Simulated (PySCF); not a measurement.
## Electric field gradients of `[Cl][Au]<-[n]1ccc[nH]1`, C₃H₄AuClN₂

Cartesian coordinates in Å; atom numbers follow the order of the lines, from 1:
```xyz
11

Au   -0.0525    0.0251   -2.6009
N    -0.0545    0.0502   -0.5546
C    -0.7777    0.7675    0.3035
C    -0.4272    0.4385    1.6224
C     0.5546   -0.5282    1.4991
N     0.7435   -0.7242    0.1815
H    -1.5080    1.4830   -0.0675
H    -0.8376    0.8474    2.5413
H     1.1270   -1.0790    2.2417
H     1.3805   -1.3615   -0.2815
Cl   -0.0500   -0.0043   -4.8542
```

Calculated values (PySCF 2.14.0): field gradients with picture change, PBE0/pcSseg-1 (x2c-TZVPall-2c with s functions decontracted on Au, pcSseg-1 with s functions decontracted on Cl), spin–orbit X2C-1e with SNSO screening, gas phase, Gaussian nuclear model, PBE0-D3(BJ)/def2-SVP geometry.

Quadrupole moments (barn): 197Au 0.547, 35Cl -0.08165, 14N 0.02044. Density functionals give field gradients at transition metals only roughly, most of all for d10 centres.

Question: Give Vzz, the asymmetry η and eQq/h.

Answer: 
| nucleus | atoms | Vzz (au) | η | eQq/h (MHz) |
| --- | --- | --- | --- | --- |
| 197Au | Au1 | -4.957 | 0.17 | -637.1 |
| 35Cl | Cl11 | 2.398 | 0.02 | -46.0 |
| 14N | N2 | 0.730 | 0.34 | 3.50 |
| 14N | N6 | -0.747 | 0.67 | -3.59 |

Question: Where would the pure NQR of 197Au at Au1 lie?

Answer: I = 3/2: ν = ½|eQq/h|(1 + η²/3)^½ = 320 MHz, an estimate for the free molecule; solids mostly lie some per cent lower.

Question: What do the heavy atoms' gradients become without picture change?

Answer: 
| atoms | with picture change | without |
| --- | --- | --- |
| Au1 | -4.957 | -7.889 |

Vzz in au. Without picture change the untransformed operator acts on decoupled orbitals, whose amplitude near the nucleus is too large.

The PySCF run behind this (11 atoms in its input) took 9.7 min on one thread of Arm Neoverse V1, with a peak memory of 1.9 GiB. The host was shared with other jobs.
